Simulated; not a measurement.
The numbers below are computed, except where a source is named.
Rn II, 85 electrons, occupied as [Hg] 6p5.

Code: a radial shooting solver on a logarithmic mesh with Libxc functionals. Model: Dirac Kohn-Sham, PBE, spin-unpolarised, spherical densities, point nucleus; open shells are shared between the two j in proportion to 2j + 1.

Energy parts (eV):
total: -642757.52
kinetic: 763036.67
electron-nucleus: -1638233.42
Hartree: 243979.84
exchange-correlation: -11540.62

Orbitals (lengths in bohr, moments of r in powers of bohr; r(max) is where P^2 peaks):
orbital     occ.  eigenvalue (eV)    r(max)  small-component weight
1s1/2          2        -98464.90  0.009113                1.09e-01
2s1/2          2        -17919.39   0.05362                2.54e-02
2p1/2          2        -17236.18   0.03889                2.55e-02
2p3/2          4        -14484.46   0.04708                2.21e-02
3s1/2          2        -4400.842    0.1510                8.62e-03
3p1/2          2        -4092.032    0.1403                8.56e-03
3p3/2          4        -3469.626    0.1568                7.57e-03
3d3/2          4        -2970.478    0.1212                7.46e-03
3d5/2          6        -2840.237    0.1257                7.20e-03
4s1/2          2        -1056.085    0.3379                3.03e-03
4p1/2          2        -920.1628    0.3347                2.93e-03
4p3/2          4        -763.7208    0.3674                2.55e-03
4d3/2          4        -544.3985    0.3569                2.34e-03
4d5/2          6        -515.2675    0.3666                2.25e-03
4f5/2          6        -229.0119    0.3187                1.90e-03
4f7/2          8        -221.9719    0.3230                1.86e-03
5s1/2          2        -210.1487    0.7207                8.83e-04
5p1/2          2        -160.9721    0.7491                7.93e-04
5p3/2          4        -128.2815    0.8229                6.69e-04
5d3/2          4         -57.9628    0.9206                4.82e-04
5d5/2          6         -53.5372    0.9474                4.55e-04
6s1/2          2         -30.6048     1.642                1.73e-04
6p1/2    1.66667         -18.8358     1.860                1.25e-04
6p3/2    3.33333         -14.8770     2.094                9.62e-05

The highest occupied level is 6p3/2 at -14.877 eV. For comparison, the ionisation energy in NIST's Atomic Spectra Database is 19.0 eV (theoretical). In exact Kohn-Sham theory the highest level is minus the ionisation energy, but local and semilocal functionals leave it too shallow, through self-interaction and a potential that decays too fast; potentials with the right tail come closer.

Beside tabulated values, note that spin-unpolarised runs miss the spin-polarisation part of the exchange energy of open shells.

Timing: the calculation behind this took 0.21 s (wall time) on one thread (processor not recorded).
